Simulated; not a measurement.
Question: These are the eigenvalues of the occupied orbitals of an atom or ion with whole-number occupations (hartree). Method: scalar-relativistic Kohn-Sham, LDA (Slater exchange, Perdew-Wang correlation), spin-unpolarised, spherical densities, point nucleus; computed with a radial shooting solver on a logarithmic mesh with Libxc functionals.

orbital  eigenvalue
1s        -5963.272
2s        -1177.270
2p        -918.9060
3s        -309.6095
3p        -240.0575
3d        -192.6916
4s        -85.16094
4p        -62.62992
4d        -44.59096
4f        -26.93611
5s        -20.74949
5p        -13.39563
5d         -7.04947
6s         -3.50836
6p         -1.75378
5f         -1.26055
7s         -0.54750
6d         -0.45623
7p         -0.28169

Which element is it, and in what charge state? The configuration may be excited.

Answer: Z = 105, dubnium, charge +1: Db+ in [Rn] 5f14 6d2 7s1 7p1. The list shows which subshells hold electrons but not how many an open one holds; the 1s level, -5963.3 hartree, gives Z - s = 109.2 by -(Z - s)^2/2, which with screening and relativity narrows Z to a few neighbours, and the depths of the outer levels then fix element, charge and occupations together.

Timing: the calculation behind this took 0.32 s of wall time on one thread (processor not recorded).
